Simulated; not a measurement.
Harmonic frequencies (cm⁻¹) at PBE0-D4/def2-TZVP from the program: 36, 55, 71, 178, 261, 348, 571, 632, 650, 731, 750, 793, 839, 864, 944, 961, 976, 1035, 1055, 1098, 1240, 1322, 1415, 1444, 1454, 2233, 2240, 2566, 3024, 3037, 3082, 3105, 3129.

Each molecule was computed in one conformer, which needn't be the lowest.

Question: Which molecule is it?
A. `BC[SiH2]CF`
B. `CB(C)[SiH2]F`
C. `CBC[SiH2]F`
D. `BC(F)C[SiH3]`

Answer: C.

Wall-clock times of runs on species here: PBE0-D4/def2-TZVP vibrational analysis (4 runs), 2.1 to 5.4 min each. They ran on 4 threads of various Arm Neoverse and Intel Xeon processors (where recorded). Some shared hosts; development build.
